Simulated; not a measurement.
Reactions of C$_{2}$H$_{8}$FPSi, SMILES `C[Si](C)(F)P`.

Calculated with an electronic-structure code (gas phase, PBE0-D4/def2-TZVP geometries, no zero-point term in ΔE). CCSD(T)/CBS adds triple-zeta CCSD(T) − MP2 to the extrapolated MP2 energy (def2 sets, frozen cores). This one scheme is used for every species. One conformer a species, not always the lowest.

Order these by ΔE at CCSD(T)/CBS, lowest first. (Estimate.)
A. `C[Si](C)(F)P` + H₂ → `C[SiH](F)P` + CH₄
B. `C[Si](C)(F)P` + HCl → `C[Si](C)(P)Cl` + H–F
C. `C[Si](C)(F)P` + HCl → `C[Si](C)(F)Cl` + PH₃
D. `C[Si](C)(F)P` + NH₃ → `C[Si](N)(F)P` + CH₄
E. `C[Si](C)(F)P` + `N=C(O)O` → `COC(=N)O` + `C[SiH](F)P`
F. `C[Si](C)(F)P` + H₂O → `C[Si](C)(O)P` + H–F
G. `C[Si](C)(F)P` + HCl → `C[Si](F)(P)Cl` + CH₄
H. `C[Si](C)(F)P` + H₂ → `C[SiH](C)P` + H–F

G (-1.11 eV), C (-0.97 eV), D (-0.72 eV), A (-0.15 eV), B (+0.34 eV), F (+0.52 eV), E (+0.97 eV), H (+1.29 eV).

Largest T1 diagnostic: 0.013, for `N=C(O)O`.

Wall-clock times of runs on species here: PBE0-D4/def2-TZVP vibrational analysis (16 runs), 0.15 s to 3.8 min each. They ran on 2 to 4 threads of various AMD EPYC, Arm Neoverse and Intel Xeon processors (where recorded). Some shared hosts; development build.
